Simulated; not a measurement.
All-electron atom: the promethium ion Pm3+ in [Xe] 4f4 (the NIST ground configuration).

All-electron calculation, scalar-relativistic Kohn-Sham, SCAN, spin-polarised, spherical densities, finite nucleus; open shells are filled with parallel spins first (spin-orbit coupling, left out, can overturn this in heavy ions); meta-GGA in the generalised Kohn-Sham scheme; Fermi nuclear charge, rms radius 4.962 fm. Program: a radial shooting solver on a logarithmic mesh with Libxc functionals.

Energy parts (eV):
| part | energy |
|---|---|
| total | -272666.41 |
| kinetic | 290817.84 |
| electron-nucleus | -661185.12 |
| Hartree | 103930.61 |
| exchange-correlation | -6229.75 |

Orbitals (lengths in bohr, moments of r in powers of bohr; r(90%) holds 90 % of the orbital's charge):
orbital,occ.,eigenvalue (eV),<1/r>,<r>,r(90%),<r^4>
1s up,1,-45118.04,67.42,0.02318,0.0419,1.419e-06
1s down,1,-45118.04,67.42,0.02318,0.0419,1.419e-06
2s up,1,-7382.472,15.61,0.09890,0.153,0.0002295
2s down,1,-7382.429,15.61,0.09890,0.153,0.0002295
2p up,3,-6591.890,14.67,0.08711,0.142,0.0001699
2p down,3,-6591.861,14.67,0.08711,0.142,0.0001699
3s up,1,-1644.235,5.708,0.2601,0.382,0.009045
3s down,1,-1642.643,5.713,0.2599,0.381,0.009017
3p up,3,-1394.128,5.379,0.2586,0.387,0.009490
3p down,3,-1392.492,5.384,0.2584,0.387,0.009455
3d up,5,-1051.686,5.096,0.2364,0.369,0.007755
3d down,5,-1050.350,5.101,0.2362,0.368,0.007713
4s up,1,-356.8848,2.386,0.5920,0.849,0.2266
4s down,1,-352.8761,2.385,0.5921,0.849,0.2270
4p up,3,-274.2435,2.200,0.6263,0.910,0.2966
4p down,3,-270.1608,2.199,0.6265,0.910,0.2977
4d up,5,-157.3158,1.931,0.6851,1.03,0.4805
4d down,5,-153.0581,1.929,0.6860,1.03,0.4875
4f up,4,-32.8149,1.398,0.9261,1.57,2.935
5s up,1,-71.0955,0.9452,1.400,2.00,7.013
5s down,1,-69.3169,0.9259,1.423,2.04,7.529
5p up,3,-50.1838,0.8155,1.600,2.32,12.39
5p down,3,-48.8171,0.7992,1.625,2.35,13.19

The highest occupied level is 4f up at -32.815 eV. The density falls to 0.001 e/bohr^3 at r = 3.33 bohr. The spin density at the nucleus is 3.44 e/bohr^3 (1s 0.02, 2s -0.59, 3s -10.01, 4s 1.97, 5s 12.05).

Empty levels of this run are not shown, since the potential may be unsettled where no density lies.

The calculation behind this took 0.26 s (wall time) on one thread (processor not recorded).
